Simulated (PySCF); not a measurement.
# Diatomics of I with the sixth-period p block

PBE with double-zeta basis sets in PySCF, for the lowest determinant that a PBE0 search found; no spin–orbit coupling. De refers to high-spin ground-configuration atoms. A positive dipole means M(−)I(+).

```json
{"M": "Tl", "basis": "def2-SVP", "state (unpaired electrons)": "singlet (closed shell)", "Re (Å)": "2.885", "ωe (cm⁻¹)": "146", "De (eV)": "3.68", "μ (D)": "-4.26"}
{"M": "Pb", "basis": "def2-SVP", "state (unpaired electrons)": "doublet (π ↑)", "Re (Å)": "2.843", "ωe (cm⁻¹)": "161", "De (eV)": "3.13", "μ (D)": "-2.99"}
{"M": "At", "basis": "cc-pVDZ-PP", "state (unpaired electrons)": "singlet (closed shell)", "Re (Å)": "2.815", "ωe (cm⁻¹)": "177", "De (eV)": "1.99", "μ (D)": "-0.65"}
```

The shortest bond is that of AtI (2.815 Å), the longest that of TlI (2.885 Å). TlI is bound most strongly (3.68 eV) and AtI least (1.99 eV).

The rows differ in basis set, which adds steps of its own.

The state changes along the series, so neighbouring rows are not always alike in their bonding.

Spin–orbit coupling is left out, which matters for elements this heavy, above all for dissociation energies. States were picked by a PBE0 search and need not be the measured ground states.
